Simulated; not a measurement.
Reactions of CH$_{7}$BOSi$_{2}$, SMILES `OB[SiH]1C[SiH2]1`.

Isolated molecules relaxed with PBE0-D4/def2-TZVP; ΔE leaves out vibrations. CCSD(T)/CBS adds triple-zeta CCSD(T) − MP2 to the extrapolated MP2 energy (def2 sets, frozen cores). This one scheme is used for every species. DFT in def2-TZVPP. Elements past krypton have def2 core potentials. For In outer-core shells are correlated without core-valence functions, which leaves a few kJ/mol of doubt a bond. One conformer a species, not always the lowest. Close contacts that the SMILES don't draw, and that count in the energies: H···Si 1.63 Å in `O[SiH]1C[SiH2]1`.

```tsv
reaction	r2SCAN-D4 (kJ/mol)	MP2/CBS(def2) (kJ/mol)
`OB[SiH]1C[SiH2]1` + `[CH3][In]([Cl])[Cl]` → `CB[SiH]1C[SiH2]1` + `[OH][In]([Cl])[Cl]`	70	64
`OB[SiH]1C[SiH2]1` + H₂ → `C1[SiH2][SiH2]1` + `BO`	-16	-23
`OB[SiH]1C[SiH2]1` + `[NH2][AlH2]` → `OB[NH][AlH2]` + `C1[SiH2][SiH2]1`	-106	-112
`OB[SiH]1C[SiH2]1` + `C=C(N)S` → `C=C(N)SBO` + `C1[SiH2][SiH2]1`	-100	-107
`OB[SiH]1C[SiH2]1` + CH₄ → `CB[SiH]1C[SiH2]1` + H₂O	102	88
`OB[SiH]1C[SiH2]1` + `[SiH3]S` → `S[SiH]1C[SiH2]1` + `OB[SiH3]`	17	15
`OB[SiH]1C[SiH2]1` + HCl → `Cl[SiH]1C[SiH2]1` + `BO`	-91	-104
`OB[SiH]1C[SiH2]1` + `F[Si](F)(S)Cl` → `OB[Si](F)(F)Cl` + `S[SiH]1C[SiH2]1`	19	14
`OB[SiH]1C[SiH2]1` + H₂O → `O[SiH]1C[SiH2]1` + `BO`	-55	-62
`OB[SiH]1C[SiH2]1` + `[SiH3]S` → `OBS[SiH3]` + `C1[SiH2][SiH2]1`	-77	-82
```

(1) Give the CCSD(T)/CBS values in the same order. (Estimate.)

Largest T1 diagnostic: 0.015, for `OB[SiH]1C[SiH2]1`.

Answers

(1) Computed: 72, -24, -109, -101, 98, 14, -95, 14, -61, -75 kJ/mol.

Wall times of runs on species here (2 to 14 atoms): PBE0-D4/def2-TZVPP single point (22 runs), 0.05 to 4.5 s each; r2SCAN-D4/def2-TZVPP single point (22 runs), 0.2 to 7 s each; CCSD(T)/def2-TZVPP single point (22 runs), 0.1 s to 14 min each; PBE0-D4/def2-TZVP vibrational analysis (19 runs), 0.15 s to 2.7 min each. They ran on 2 to 4 threads of various AMD EPYC, Arm Neoverse and Intel Xeon processors (where recorded). Some hosts were shared, so the times are rough. The program was a development build.
